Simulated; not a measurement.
Species: Og I. Configuration: [Rn] 5f14 6d10 7s2 7p6 (a chosen configuration; the ground configuration is not known).

All-electron calculation, Dirac Kohn-Sham, PBE, spin-unpolarised, spherical densities, finite nucleus; Fermi nuclear charge, rms radius 6.14 fm (estimated from 0.836 A^(1/3) + 0.57 fm). Program: a radial shooting solver on a logarithmic mesh with Libxc functionals.

Energy parts (eV):
| part | energy |
|---|---|
| total | -1492336.72 |
| kinetic | 2280796.73 |
| electron-nucleus | -4271390.12 |
| Hartree | 519632.33 |
| exchange-correlation | -21375.67 |

Orbitals (lengths in bohr, moments of r in powers of bohr; r(max) is where P^2 peaks):
orbital  occ.  eigenvalue (eV)    r(max)      <r^4>
1s1/2       2        -221553.1  0.004508  4.395e-08
2s1/2       2        -46272.02   0.03106  5.037e-06
2p1/2       2        -45389.36   0.01922  2.486e-06
2p3/2       4        -30614.74   0.03246  9.223e-06
3s1/2       2        -12565.55   0.09047  0.0001849
3p1/2       2        -12072.57   0.08143  0.0001448
3p3/2       4        -8466.440    0.1069  0.0003707
3d3/2       4        -7633.820   0.08035  0.0002201
3d5/2       6        -7064.146   0.08634  0.0002754
4s1/2       2        -3698.436    0.2010   0.003454
4p1/2       2        -3442.598    0.1945   0.003246
4p3/2       4        -2396.704    0.2405   0.007202
4d3/2       4        -1986.457    0.2265   0.006680
4d5/2       6        -1828.632    0.2378   0.007999
4f5/2       6        -1292.782    0.1928   0.006262
4f7/2       8        -1245.552    0.1975   0.006805
5s1/2       2        -1021.462    0.3980    0.04806
5p1/2       2        -901.5840    0.3989    0.05090
5p3/2       4        -590.3730    0.4832     0.1100
5d3/2       4        -412.6060    0.4949     0.1379
5d5/2       6        -370.4956    0.5173     0.1655
6s1/2       2        -218.1422    0.7706     0.7221
6p1/2       2        -170.9634    0.7984     0.8920
5f5/2       6        -157.1090    0.5416     0.2850
5f7/2       8        -147.3183    0.5531     0.3126
6p3/2       4         -96.5754    0.9831      2.190
6d3/2       4         -39.1676     1.118      4.960
6d5/2       6         -32.2196     1.180      6.473
7s1/2       2         -26.9881     1.628      19.52
7p1/2       2         -14.6305     1.810      37.71
7p3/2       4          -5.4939     2.456      171.2

The highest occupied level is 7p3/2 at -5.494 eV. The electron density at the nucleus is 6.103e+07 e/bohr^3. The density falls to 0.001 e/bohr^3 at r = 4.86 bohr.

Run time: the calculation behind this took 0.24 s on one thread (processor not recorded).
